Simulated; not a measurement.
Program: an electronic-structure code. Geometries: PBE0-D4/def2-TZVP. ΔE: electronic, gas phase. CBS: MP2 limit from def2 TZ/QZ plus the TZ coupled-cluster correction, frozen cores. This one scheme is used for every species. DFT in def2-TZVPP. B3LYP here is the variant with VWN-RPA as its local correlation; programs differ in this. def2 core potentials past Kr. For Sn outer-core shells are correlated without core-valence functions, which leaves a few kJ/mol of doubt a bond. Each species was taken in one conformer, which may not be the lowest.

Consider the ligand exchange at the Sn–O bond: `CC[O][SnH2][CH3]` + `N=C=O` → `[CH3][SnH2][N]=C=O` + ethanol.

```json
{"level": "PBE-D4", "ΔE (kJ/mol)": "-26.1", "difference from CCSD(T)/CBS": "6.1"}
{"level": "r2SCAN-D4", "ΔE (kJ/mol)": "-28.3", "difference from CCSD(T)/CBS": "3.9"}
{"level": "PBE0-D4", "ΔE (kJ/mol)": "-34.4", "difference from CCSD(T)/CBS": "-2.2"}
{"level": "B3LYP-D4", "ΔE (kJ/mol)": "-29.7", "difference from CCSD(T)/CBS": "2.5"}
{"level": "ωB97X-V", "ΔE (kJ/mol)": "-33.7", "difference from CCSD(T)/CBS": "-1.5"}
{"level": "ωB97M-V", "ΔE (kJ/mol)": "-33.7", "difference from CCSD(T)/CBS": "-1.5"}
{"level": "B2PLYP", "ΔE (kJ/mol)": "-33.6", "difference from CCSD(T)/CBS": "-1.4"}
{"level": "PBE", "ΔE (kJ/mol)": "-27.9", "difference from CCSD(T)/CBS": "4.3"}
{"level": "r2SCAN", "ΔE (kJ/mol)": "-29.0", "difference from CCSD(T)/CBS": "3.2"}
{"level": "PBE0", "ΔE (kJ/mol)": "-36.0", "difference from CCSD(T)/CBS": "-3.8"}
{"level": "B3LYP", "ΔE (kJ/mol)": "-32.5", "difference from CCSD(T)/CBS": "-0.3"}
{"level": "HF/def2-TZVPP", "ΔE (kJ/mol)": "-50.2", "difference from CCSD(T)/CBS": "-18.0"}
{"level": "MP2/def2-TZVPP", "ΔE (kJ/mol)": "-37.5", "difference from CCSD(T)/CBS": "-5.3"}
{"level": "SCS-MP2/def2-TZVPP", "ΔE (kJ/mol)": "-37.9", "difference from CCSD(T)/CBS": "-5.7"}
{"level": "CCSD/def2-TZVPP", "ΔE (kJ/mol)": "-38.9", "difference from CCSD(T)/CBS": "-6.7"}
{"level": "CCSD(T)/def2-TZVPP", "ΔE (kJ/mol)": "-36.2", "difference from CCSD(T)/CBS": "-4.0"}
{"level": "HF/def2-QZVPP", "ΔE (kJ/mol)": "-49.3", "difference from CCSD(T)/CBS": "-17.1"}
{"level": "MP2/def2-QZVPP", "ΔE (kJ/mol)": "-34.8", "difference from CCSD(T)/CBS": "-2.6"}
{"level": "SCS-MP2/def2-QZVPP", "ΔE (kJ/mol)": "-35.7", "difference from CCSD(T)/CBS": "-3.5"}
{"level": "HF/CBS(def2)", "ΔE (kJ/mol)": "-49.2", "difference from CCSD(T)/CBS": "-17.0"}
{"level": "MP2/CBS(def2)", "ΔE (kJ/mol)": "-33.4", "difference from CCSD(T)/CBS": "-1.2"}
{"level": "CCSD/CBS(def2)", "ΔE (kJ/mol)": "-34.9", "difference from CCSD(T)/CBS": "-2.7"}
{"level": "CCSD(T)/CBS", "ΔE (kJ/mol)": "-32.2", "difference from CCSD(T)/CBS": "0"}
```

Largest T1 diagnostic among the species: 0.018.

From PBE to PBE0 (25 % exact exchange), in def2-TZVPP and without D4, ΔE moves by −8.1 kJ/mol. In def2-TZVPP, CCSD(T) changes the Hartree–Fock value by +14.0 kJ/mol (the triples alone add +2.8 kJ/mol) and MP2 changes it by +12.7 kJ/mol.

CCSD(T)/CBS has its own doubt, a few kJ/mol and more with outer-core shells, so smaller differences from it don't rank the levels.

Wall-clock times of runs on species here (4 to 15 atoms): PBE-D4/def2-TZVPP single point (4 runs), 1.2 to 16 s each on 2 threads, plus one NVIDIA H100 GPU for one of the runs; B3LYP-D4/def2-TZVPP single point (4 runs), 1.5 to 24 s each on 2 threads, plus one NVIDIA H100 GPU for one of the runs; B97M-V/def2-TZVPP single point (3 runs), 3.7 to 9.5 s each on 2 threads; CCSD(T)/def2-TZVPP single point (4 runs), 3.2 to 30 s each on 2 threads, plus one NVIDIA H100 GPU for 2 of the runs; CCSD(T)/def2-QZVPP single point, 28 s on 2 threads; PBE0-D4/def2-TZVP vibrational analysis (3 runs), 16 to 63 s each on 2 threads, plus one NVIDIA H100 GPU for one of the runs. The processor was AMD EPYC 7R13 (where recorded). Some hosts and some GPUs were shared, so the times are rough. The program was a development build.
